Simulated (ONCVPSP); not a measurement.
Transferability test, ONCV potential for chromium (Cr)

```json
{"Element": "chromium (Cr)", "Generator": "ONCVPSP 4.0.1", "Type": "optimised norm-conserving Vanderbilt (ONCV)", "Functional": "PBEsol", "Relativity": "fully relativistic", "Frozen core": "[Ne]", "Valence charge": "14", "Reference configuration": "3s2 3p6 3d5 4s1", "Partial waves": "3s+4s: rc 1.20 bohr, ncon 4, nbas 8, qcut 9.3 1/bohr, 2 projectors; 3p: rc 1.55 bohr, ncon 4, nbas 9, qcut 9.5 1/bohr, 2 projectors, debl 3.7 Ha; 3d: rc 1.60 bohr, ncon 4, nbas 9, qcut 9.2 1/bohr, 1 projector", "Local potential": "polynomial inside 0.80 bohr (lpopt 5, dvloc0 6 Ha)", "Core correction": "polynomial model core, fcfact 0.4"}
```

Open shells are filled in proportion to 2j + 1.

Energies are relative to the spin-unpolarised reference configuration 3s2 3p6 3d5 4s1; without spin polarisation the order of configurations can differ from experiment. Not all tests gave a result: 1 of 4 tests not solved or not reliable.

| valence configuration | charge | ΔE all-electron (eV) | error AE − PS (meV) |
| --- | --- | --- | --- |
| 3s2 3p6 3d5 4s0 | +1 | 6.874 | +3.8 |
| 3s2 3p6 3d4 4s0 | +2 | 22.889 | -4.6 |
| 3s1 3p6 3d5 4s1 | +1 | 80.039 | -165 |

Timing: the ONCVPSP run behind this took 6.9 s (wall time) on one thread (processor not recorded).
